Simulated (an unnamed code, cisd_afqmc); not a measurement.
System: CF, charge 0, doublet. CF (SMILES [C]F, doublet).
B3LYP-D3(BJ)/def2-TZVP minimum from the unnamed code:
```
C
F 1 1.2755
```
Charge 0, spin multiplicity 2.

Atomisation energy term by term, kcal/mol (programs: unnamed code, cisd_afqmc). Radicals and triplets start from unrestricted determinants; spin-orbit coupling is neglected. Correlated methods leave the cores frozen. Rows without X2C or -DK are non-relativistic. The Monte Carlo rows (phaseless AFQMC, CISD trial, step 0.005/hartree) carry one-sigma bars that omit the constraint's bias. Outlying blocks are dropped, and bars are widened where a walk drifts. Over all cases where full CI ran beside it in this data, AFQMC minus full CI had a median of +0.1 mEh and passed +0.4 mEh in a tenth of the cases. CBS(X,Y): correlation extrapolated as X^-3, Hartree-Fock from the larger set (Q,5: extrapolated as (X+1)exp(-9√X)). A bracket is a step between two methods taken in the basis named. '+ core + X2C': CCSD(T) terms for core correlation (cc-pwCVTZ) and scalar relativity (cc-pVTZ-DK).

| term | basis | kcal/mol |
|---|---|---|
| Hartree-Fock | CBS(cc-pVQZ,cc-pV5Z) | 80.76 |
| CCSD correlation | CBS(cc-pVQZ,cc-pV5Z) | 46.41 |
| (T) | CBS(cc-pVQZ,cc-pV5Z) | 5.03 |
| CCSDT(Q) - CCSD(T) | cc-pVQZ | 0.21 |
| CCSDTQ - CCSDT(Q) | cc-pVDZ | -0.06 |
| core correlation | cc-pwCVTZ | 0.37 |
| scalar relativity | X2C, cc-pVTZ-DK | -0.16 |
| minus zero-point energy | B3LYP-D3(BJ)/def2-TZVP, harmonic | -1.86 |
| sum: D0 |  | 130.7 |

The step beyond CCSD(T) by other levels: CCSDTQ in cc-pVDZ 0.42; AFQMC/CISD in cc-pVDZ 0.01 ± 0.27; CCSDT(Q) in cc-pVDZ 0.48; CCSDT(Q) in cc-pVTZ 0.24 kcal/mol.
